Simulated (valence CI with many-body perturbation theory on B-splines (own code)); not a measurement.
# Energy levels of Mc LXXXIII

Computed by relativistic CI+MBPT: five valence electrons over a frozen Dirac-Fock core [Ar] 3d10, radial functions for each j: 9 s, 9 p, 8 d, 6 f, 3 g, 1 h, with the one-electron correlation potential Σ1 (screened to all orders), the two-electron term Σ2, the three-electron term Σ3, Breit, model QED; selected single and double excitations, second order for the rest, scaled by the run's own slope (own B-spline code, finite nucleus).

The last digits are not significant, and no measured levels were compared; by estimate large intervals hold to a few tenths of a per cent, small ones and those within an open d or f shell to about a per cent. Among the levels kept, up to 740 cm⁻¹ of a level comes from second order outside the variational space, and about a tenth of that is noise between levels of different J, which matters for small intervals. The start configuration was taken from a lighter ion of the sequence.

Levels 1 to 33 of 33, with energies above the lowest level, (4s^2 4p1/2^2 4p3/2) J=3/2. "Leading %" is the weight of the configuration and term that name the level; weights of strongly mixed levels are sums over their largest components and can fall short, so below about 35 % the name and the second component can differ from the true leading terms, or belong to a minority configuration. In the jj column 3d3/2^4 stands for four electrons in 3d with j = 3/2.

| No. | Configuration | Term | J | E (Ry) | Leading % | Leading jj | Second component |
| --- | --- | --- | --- | --- | --- | --- | --- |
| 1 | 4s2 4p3 | 2P° | 3/2 | 0.00 | 50 | 4s^2 4p1/2^2 4p3/2 (100 %) | 28 % 4s2 4p3 2D° |
| 2 | 4s2 4p2 4d | 2D | 3/2 | 22.87 | 44 | 4s^2 4p1/2^2 4d3/2 (100 %) | 32 % 4s2 4p2 4d 4F |
| 3 | 4s2 4p2 4d | 2D | 5/2 | 38.18 | 37 | 4s^2 4p1/2^2 4d5/2 (100 %) | 18 % 4s2 4p2 4d 4D |
| 4 | 4s2 4p2 4f | 2F° | 5/2 | 62.37 | 42 | 4s^2 4p1/2^2 4f5/2 (100 %) | 29 % 4s2 4p2 4f 4G° |
| 5 | 4s2 4p2 4f | 2F° | 7/2 | 67.33 | 38 | 4s^2 4p1/2^2 4f7/2 (100 %) | 17 % 4s2 4p2 4f 4F° |
| 6 | 4s2 4p3 | 4S° | 3/2 | 81.17 | 55 | 4s^2 4p1/2 4p3/2^2 (100 %) | 44 % 4s2 4p3 2D° |
| 7 | 4s2 4p3 | 2D° | 5/2 | 81.82 | 100 | 4s^2 4p1/2 4p3/2^2 (100 %) |  |
| 8 | 4s2 4p3 | 2P° | 1/2 | 82.78 | 100 | 4s^2 4p1/2 4p3/2^2 (100 %) |  |
| 9 | 4s 4p4 | 4P | 5/2 | 97.39 | 66 | 4s 4p1/2^2 4p3/2^2 (98 %) | 31 % 4s 4p4 2D |
| 10 | 4s 4p4 | 2S | 1/2 | 99.47 | 63 | 4s 4p1/2^2 4p3/2^2 (95 %) | 22 % 4s 4p4 4P |
| 11 | 4s 4p4 | 2P | 3/2 | 99.57 | 48 | 4s 4p1/2^2 4p3/2^2 (90 %) | 31 % 4s 4p4 2D |
| 12 | 4s2 4p2 4d | 4F | 5/2 | 103.83 | 46 | 4s^2 4p1/2 4p3/2 4d3/2 (99 %) | 44 % 4s2 4p2 4d 2F |
| 13 | 4s2 4p2 4d | 4F | 3/2 | 103.98 | 40 | 4s^2 4p1/2 4p3/2 4d3/2 (98 %) | 26 % 4s2 4p2 4d 4D |
| 14 | 4s2 4p2 4d | 4D | 1/2 | 104.00 | 80 | 4s^2 4p1/2 4p3/2 4d3/2 (99 %) | 13 % 4s2 4p2 4d 2P |
| 15 | 4s2 4p2 4d | 2G | 7/2 | 104.56 | 57 | 4s^2 4p1/2 4p3/2 4d3/2 (100 %) | 25 % 4s2 4p2 4d 2F |
| 16 | 4s2 4p2 4d | 2D | 5/2 | 106.61 | 38 | 4s^2 4p1/2 4p3/2 4d3/2 (98 %) | 24 % 4s2 4p2 4d 2F |
| 17 | 4s2 4p2 4d | 2D | 3/2 | 106.94 | 37 | 4s^2 4p1/2 4p3/2 4d3/2 (92 %) | 26 % 4s2 4p2 4d 2P |
| 18 | 4s2 4p2 4d | 2P | 1/2 | 107.04 | 40 | 4s^2 4p1/2 4p3/2 4d3/2 (96 %) | 32 % 4s2 4p2 4d 4P |
| 19 | 4s2 4p2 4d | 4D | 7/2 | 118.05 | 49 | 4s^2 4p1/2 4p3/2 4d5/2 (100 %) | 35 % 4s2 4p2 4d 4F |
| 20 | 4s2 4p2 4d | 2G | 9/2 | 118.81 | 66 | 4s^2 4p1/2 4p3/2 4d5/2 (100 %) | 34 % 4s2 4p2 4d 4F |
| 21 | 4s2 4p2 4d | 2P | 3/2 | 119.06 | 48 | 4s^2 4p1/2 4p3/2 4d5/2 (99 %) | 22 % 4s2 4p2 4d 4P |
| 22 | 4s2 4p2 4d | 2F | 5/2 | 119.32 | 39 | 4s^2 4p1/2 4p3/2 4d5/2 (100 %) | 27 % 4s2 4p2 4d 2D |
| 23 | 4s 4p3 4d | 4D° | 5/2 | 120.00 | 29 | 4s 4p1/2^2 4p3/2 4d3/2 (99 %) | 16 % 4s 4p3 4d 6D° |
| 24 | 4s 4p3 4d | 4D° | 3/2 | 120.06 | 30 | 4s 4p1/2^2 4p3/2 4d3/2 (99 %) | 18 % 4s 4p3 4d 6D° |
| 25 | 4s 4p3 4d | 4P° | 1/2 | 120.13 | 48 | 4s 4p1/2^2 4p3/2 4d3/2 (99 %) | 23 % 4s 4p3 4d 6D° |
| 26 | 4s2 4p2 4d | 4P | 5/2 | 120.46 | 43 | 4s^2 4p1/2 4p3/2 4d5/2 (99 %) | 35 % 4s2 4p2 4d 2D |
| 27 | 4s2 4p2 4d | 2F | 7/2 | 120.75 | 69 | 4s^2 4p1/2 4p3/2 4d5/2 (99 %) | 18 % 4s2 4p2 4d 4F |
| 28 | 4s 4p3 4d | 2F° | 7/2 | 120.77 | 27 | 4s 4p1/2^2 4p3/2 4d3/2 (99 %) | 22 % 4s 4p3 4d 4F° |
| 29 | 4s2 4p2 4d | 2D | 3/2 | 121.12 | 60 | 4s^2 4p1/2 4p3/2 4d5/2 (99 %) | 23 % 4s2 4p2 4d 2P |
| 30 | 4s2 4p2 4d | 2P | 1/2 | 121.24 | 55 | 4s^2 4p1/2 4p3/2 4d5/2 (99 %) | 38 % 4s2 4p2 4d 2S |
| 31 | 4s 4p3 4d | 2D° | 3/2 | 122.00 | 35 | 4s 4p1/2^2 4p3/2 4d3/2 (94 %) | 14 % 4s 4p3 4d 4D° |
| 32 | 4s 4p3 4d | 2F° | 5/2 | 122.52 | 36 | 4s 4p1/2^2 4p3/2 4d3/2 (96 %) | 20 % 4s 4p3 4d 4G° |
| 33 | 4s 4p3 4d | 4D° | 1/2 | 122.66 | 44 | 4s 4p1/2^2 4p3/2 4d3/2 (96 %) | 31 % 4s 4p3 4d 2P° |

The ionisation energy to 4s2 4p2 3P_0 of the next ion comes out as 7077.9 eV. All 33 levels together are meant to be complete up to 126.88 Ry.

Timing: the run behind this took 53 s (wall time) on one thread of Arm Neoverse V2. The host was shared with other jobs, which can slow a run.
